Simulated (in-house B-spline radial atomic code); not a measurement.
Settings and results of a run for Fr5+. Computed with an all-electron radial atomic-structure program (B-spline basis): scalar-relativistic (X2C) LC-wPBE, spin-polarised, spherical fractional occupations, Fermi nucleus of rms radius 5.6951 fm.

Command:
```bash
python run_scf.py task.json out
```
Settings (nuclear radius in fm, mass in u):
```
Z                87
configuration    [Xe] 4f14 5d10 6s2 6p2
hamiltonian      x2c
method           lc_wpbe
spin_polarised   True
nucleus          fermi
rms_radius       5.6951
atomic_mass      223.01973
speed_of_light   137.035999084
```

Output (hartree, bohr):
```
 radial grid: 70 intervals, B-splines of order 8, outer radius 33.6842 bohr

 iter        energy (Eh)    residual
    1      -24253.663050    1.12e+00
    2      -24258.639726    2.36e-01
    3      -24259.417047    6.36e-02
    4      -24259.472589    2.02e-02
    5      -24259.479684    6.66e-03
    6      -24259.480416    6.59e-04
    7      -24259.480421    2.68e-04
    8      -24259.480422    4.69e-05
    9      -24259.480422    2.17e-06
   10      -24259.480422    2.79e-07

 total energy                    -24259.48042
 kinetic                           28924.2393
 electron-nucleus                 -61806.8675
 Hartree                            9060.0551
 exact exchange                      -18.0130
 exchange-correlation               -418.8943

 orbital      occ     eigenvalue          <r>       <r^2>       <1/r>       r_max
 1s up      1.000     -3710.6663    0.0138944 0.000276347     126.661    0.007905
 1s down    1.000     -3710.6637    0.0138944 0.000276347     126.661    0.007905
 2s up      1.000      -680.4541    0.0612561  0.00451563      30.073     0.05232
 2s down    1.000      -680.4531    0.0612561  0.00451563     30.0729     0.05232
 2p up      3.000      -579.3887    0.0564269  0.00391601     22.9941     0.04347
 2p down    3.000      -579.3867    0.0564269  0.00391602      22.994     0.04347
 3s up      1.000      -169.5733     0.159835   0.0293859      10.694      0.1485
 3s down    1.000      -169.5718     0.159835   0.0293859      10.694      0.1485
 3p up      3.000      -140.9190     0.162421   0.0307198     8.84357      0.1492
 3p down    3.000      -140.9172     0.162421   0.0307198     8.84354      0.1492
 3d up      5.000      -112.2158     0.148335   0.0257421     8.07736       0.122
 3d down    5.000      -112.2142     0.148335    0.025742     8.07737       0.122
 4s up      1.000       -42.7194     0.350129    0.138514     4.48147      0.3323
 4s down    1.000       -42.7169     0.350125    0.138509     4.48144      0.3323
 4p up      3.000       -33.2723      0.37372    0.158801     3.81331      0.3513
 4p down    3.000       -33.2696     0.373708    0.158789     3.81337      0.3513
 4d up      5.000       -22.5636     0.391434    0.176617     3.38995      0.3566
 4d down    5.000       -22.5606     0.391404    0.176588     3.39015      0.3566
 5s up      1.000       -10.3127     0.750907    0.630645      1.9045      0.7056
 5s down    1.000       -10.3049     0.750903    0.630544     1.90423      0.7057
 5p up      3.000        -7.5020     0.845009    0.802285     1.60563      0.7812
 5p down    3.000        -7.4940     0.844701    0.801418     1.60565      0.7816
 4f up      7.000       -11.1651     0.397312    0.186481     3.01791      0.3146
 4f down    7.000       -11.1617     0.397256    0.186423     3.01823      0.3146
 5d up      5.000        -4.2712      1.02541     1.19693     1.28303       0.906
 5d down    5.000        -4.2550      1.01936     1.18098     1.28949      0.9052
 6s up      1.000        -3.0796      1.66798     3.09104     0.79357       1.548
 6s down    1.000        -2.9714      1.64894     3.02535    0.807414       1.531
 6p up      2.000        -2.2403      1.94706     4.21562     0.66265       1.805
```

Cost of the run: 2.4 s on 1 thread of Intel(R) Xeon(R) 6975P-C, on a shared host.

Caution: exact exchange at fractional occupations of open shells leaves self-interaction of up to several eV.

One-electron X2C: radii and densities carry no picture-change correction, so inner-shell <1/r> comes out high (for 1s by about 2 % at Z = 33, 5 % at 54, 10 % at 75, 30 % at 118) and <r> low.
